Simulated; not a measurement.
All-electron atom: Bk2+ in [Rn] 5f9. Calculated with a radial shooting solver on a logarithmic mesh with Libxc functionals: Dirac Kohn-Sham, exchange-only B88, spin-unpolarised, spherical densities, point nucleus; open shells fill j = l - 1/2 first.

Normalised radial functions P(r) = r R(r) (large component), r in bohr:

| r | 6p3/2 | 5f7/2 | 6d3/2 |
|---|---|---|---|
| 0.002151 | 0.0057 | 0.0000 | 0.0001 |
| 0.003449 | 0.0128 | 0.0000 | 0.0004 |
| 0.005529 | 0.0279 | 0.0000 | 0.0011 |
| 0.008864 | 0.0568 | 0.0001 | 0.0034 |
| 0.01421 | 0.1033 | 0.0005 | 0.0099 |
| 0.02297 | 0.1539 | 0.0030 | 0.0276 |
| 0.03682 | 0.1460 | 0.0141 | 0.0653 |
| 0.05903 | -0.0058 | 0.0570 | 0.1175 |
| 0.09463 | -0.2109 | 0.1801 | 0.1181 |
| 0.1517 | -0.0645 | 0.3938 | -0.0321 |
| 0.2432 | 0.3057 | 0.4699 | -0.1829 |
| 0.3931 | -0.0867 | 0.0116 | 0.0406 |
| 0.6302 | -0.4249 | -0.7247 | 0.2821 |
| 1.01 | 0.4214 | -0.9375 | -0.0796 |
| 1.62 | 0.8810 | -0.6166 | -0.5701 |
| 2.597 | 0.4446 | -0.2640 | -0.6274 |
| 4.196 | 0.0707 | -0.0682 | -0.3293 |
| 6.728 | 0.0024 | -0.0078 | -0.0694 |
| 10.79 | 0.0000 | -0.0002 | -0.0034 |

6p3/2: eigenvalue -33.734 eV, 4 radial nodes at r = 0.0583, 0.163, 0.371, 0.831 bohr, <r> = 1.76 bohr, 90 % of the charge inside 2.55 bohr. 5f7/2: eigenvalue -15.353 eV, 1 radial node at r = 0.396 bohr, <r> = 1.26 bohr, 90 % of the charge inside 2.08 bohr. 6d3/2 (empty): eigenvalue -12.721 eV, 3 radial nodes at r = 0.141, 0.373, 0.945 bohr, <r> = 2.70 bohr, 90 % of the charge inside 4.13 bohr.

Cost: the run behind this needed 0.19 s of wall time on one thread (processor not recorded).
